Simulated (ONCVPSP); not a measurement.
# Wu-Cohen ONCV dataset for actinium, fully relativistic all-electron reference.

actinium (Ac), optimised norm-conserving Vanderbilt (ONCV), made with ONCVPSP 4.0.1 (Wu-Cohen, fully relativistic). Core [Xe] 4f14 5d10, reference 6s2 6p6 6d1 7s2. Waves: 6s+7s: rc 2.65 bohr, ncon 5, nbas 8, qcut 4.7 1/bohr, 2 projectors; 6p: rc 3.35 bohr, ncon 4, nbas 7, qcut 5.1 1/bohr, 2 projectors, debl 1.3 Ha; 6d: rc 4.00 bohr, ncon 3, nbas 8, qcut 3.4 1/bohr, 2 projectors, debl 3.6 Ha; f scattering state at 0.04 Ha: rc 3.30 bohr, ncon 3, nbas 6, qcut 3.1 1/bohr, 1 projector. Local part: polynomial inside 1.90 bohr (lpopt 5, dvloc0 2 Ha). Core correction: none.

Open shells are filled in proportion to 2j + 1.

All-electron outer shells of the reference configuration (Wu-Cohen, scalar-relativistic, ld1.x):

```json
{"shell": "5d", "level (eV)": "-80.07", "outermost node (bohr)": "0.45", "outermost maximum (bohr)": "0.86"}
{"shell": "6s", "level (eV)": "-40.62", "outermost node (bohr)": "0.83", "outermost maximum (bohr)": "1.45"}
{"shell": "6p", "level (eV)": "-20.12", "outermost node (bohr)": "0.95", "outermost maximum (bohr)": "1.75"}
{"shell": "7s", "level (eV)": "-3.98", "outermost node (bohr)": "1.90", "outermost maximum (bohr)": "3.76"}
{"shell": "6d", "level (eV)": "-2.27", "outermost node (bohr)": "1.17", "outermost maximum (bohr)": "2.65"}
```

Q: Estimate the cutoffs (Ha) at which the residual kinetic energy of the hardest occupied pseudo-wave falls to 1 and 0.1 mHa per electron.

A: 8.8 Ha and 11 Ha.

Q: Does the potential have ghost states?

A: No bound ghost flagged; GHOST(+) flagged for s at 94.0 eV.

Its largest configuration-test error is -6.0 meV (6s2 6p6 6d1 7s0). 1 of 4 tests not solved or not reliable.

Time and hardware: the ONCVPSP run behind this took 7 s of wall time on one thread (processor not recorded).
